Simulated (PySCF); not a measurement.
Isomers of C6H12O, mass 100.089 u with the commonest isotopes. The calculation used wB97X-D/def2-SVPD in PySCF (dipole) on a GFN2-xTB geometry, gas phase. One conformer each, none proved a minimum here; rigid rotors.

Problem. Order these by rotational constant A, smallest first.
A. `[OH:1][CH:2]1[CH2:3][CH2:4][CH2:5][CH2:6][CH2:7]1` with H–O1–C2–C3 -62°, O1–C2–C3–C4 -178°, C2–C3–C4–C5 -58°, C3–C4–C5–C6 57°, C4–C5–C6–C7 -57° (cyclohexanol)
B. `[CH3:1][CH:2]([CH3:3])[C@@H:4]([CH3:5])[CH:6]=[O:7]` with C1–C2–C4–C5 163°, C2–C4–C6–O7 83° (2,3-dimethylbutanal)
C. `[CH3:1]/[CH:2]=[CH:3]/[O:4][CH:5]([CH3:6])[CH3:7]` with C2–C3–O4–C5 0°, C3–O4–C5–C6 159°
D. `[CH3:1][O:2]/[CH:3]=[CH:4]/[CH:5]([CH3:6])[CH3:7]` with C1–O2–C3–C4 0°, C3–C4–C5–C6 -119° ((E)1-methoxy-3-methyl-1-butene)
E. `[CH3:1]/[CH:2]=[C:3](/[CH3:4])[CH2:5][O:6][CH3:7]` with C2–C3–C5–O6 -113°, C3–C5–O6–C7 69°

Solution. B (2746 MHz), E (3114 MHz), A (4331 MHz), D (5509 MHz), C (5928 MHz).

Problem. Order these by out-of-plane moment Σ m c² = (Ia + Ib − Ic)/2, smallest first.
A. `[CH3:1]/[CH:2]=[C:3](/[CH3:4])[CH2:5][O:6][CH3:7]` with C2–C3–C5–O6 -113°, C3–C5–O6–C7 69°
B. `[OH:1][CH2:2][CH:3]1[CH2:4][CH2:5][CH2:6][CH2:7]1` with H–O1–C2–C3 -55°, O1–C2–C3–C4 -60°, C2–C3–C4–C5 -156°, C3–C4–C5–C6 42°, C4–C5–C6–C7 -35°, C5–C6–C7–C3 14°
C. `[CH3:1][CH:2]([CH3:3])[C@@H:4]([CH3:5])[CH:6]=[O:7]` with C1–C2–C4–C5 163°, C2–C4–C6–O7 83° (2,3-dimethylbutanal)
D. `[OH:1][CH:2]1[CH2:3][CH2:4][CH2:5][CH2:6][CH2:7]1` with H–O1–C2–C3 -62°, O1–C2–C3–C4 -178°, C2–C3–C4–C5 -58°, C3–C4–C5–C6 57°, C4–C5–C6–C7 -57° (cyclohexanol)
E. `[CH3:1][O:2]/[CH:3]=[CH:4]/[CH:5]([CH3:6])[CH3:7]` with C1–O2–C3–C4 0°, C3–C4–C5–C6 -119°
F. `[CH3:1]/[CH:2]=[CH:3]/[O:4][CH:5]([CH3:6])[CH3:7]` with C2–C3–O4–C5 0°, C3–O4–C5–C6 159°

Solution. B (15.56 u·Å²), D (16.23 u·Å²), F (22.46 u·Å²), A (34.30 u·Å²), E (36.37 u·Å²), C (53.31 u·Å²).

Problem. Order these by dipole moment, smallest first.
A. `[CH3:1][O:2]/[CH:3]=[CH:4]/[CH:5]([CH3:6])[CH3:7]` with C1–O2–C3–C4 0°, C3–C4–C5–C6 -119°
B. `[CH3:1]/[CH:2]=[CH:3]/[O:4][CH:5]([CH3:6])[CH3:7]` with C2–C3–O4–C5 0°, C3–O4–C5–C6 159°
C. `[OH:1][CH2:2][CH:3]1[CH2:4][CH2:5][CH2:6][CH2:7]1` with H–O1–C2–C3 -55°, O1–C2–C3–C4 -60°, C2–C3–C4–C5 -156°, C3–C4–C5–C6 42°, C4–C5–C6–C7 -35°, C5–C6–C7–C3 14° (cyclopentanemethanol)
D. `[CH3:1][CH:2]([CH3:3])[C@@H:4]([CH3:5])[CH:6]=[O:7]` with C1–C2–C4–C5 163°, C2–C4–C6–O7 83°
E. `[CH3:1]/[CH:2]=[C:3](/[CH3:4])[CH2:5][O:6][CH3:7]` with C2–C3–C5–O6 -113°, C3–C5–O6–C7 69°

Solution. A (0.98 D), B (1.12 D), E (1.45 D), C (1.78 D), D (2.93 D).

```
           SMILES  point group  Ia (u·Å²)  Ib (u·Å²)  Ic (u·Å²)      κ  μa (D)  μb (D)  μc (D)
CC(C)[C@@H](C)C=O           C1     184.05     211.92     289.34   0.28    1.24    2.65    0.01
     C/C=C(/C)COC           C1     162.28     246.83     340.51  -0.31    1.24    0.70    0.31
     CO/C=C/C(C)C           Cs      91.73     425.33     444.32  -0.98    0.25    0.00    0.95
     C/C=C/OC(C)C           C1      85.25     388.37     428.69  -0.95    0.22    0.84    0.70
        OCC1CCCC1           C1      91.21     295.68     355.78  -0.86    1.15    0.61    1.22
        OC1CCCCC1           Cs     116.68     225.53     309.75  -0.55    1.61    0.00    0.98
```

Time and hardware: 6 timed runs behind this (TDDFT wB97X-D/def2-SVPD; inputs of 19 atoms) needed 38 to 85 s of wall time each (median 56 s), on one thread (processor not recorded).
